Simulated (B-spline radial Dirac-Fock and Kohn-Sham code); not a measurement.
Model: ΔSCF Dirac-Fock with Breit, self-energy and vacuum polarisation, finite nucleus, configuration average. Program: a radial atomic solver. Free neutral atoms.

**Question.** Order these X-ray lines by photon energy, lowest first.
A. Fm Mζ1
B. Ac Mγ
C. Tc Lβ1
D. Ba Lβ1
E. Ag Lβ2
F. Ra Mζ2

**Answer.** F (2186.1 eV), C (2538.2 eV), A (3110.0 eV), B (3277.2 eV), E (3349.0 eV), D (4828.3 eV).

Values without a named source are computed, but for edge energies of neutral atoms, which are taken from tables.
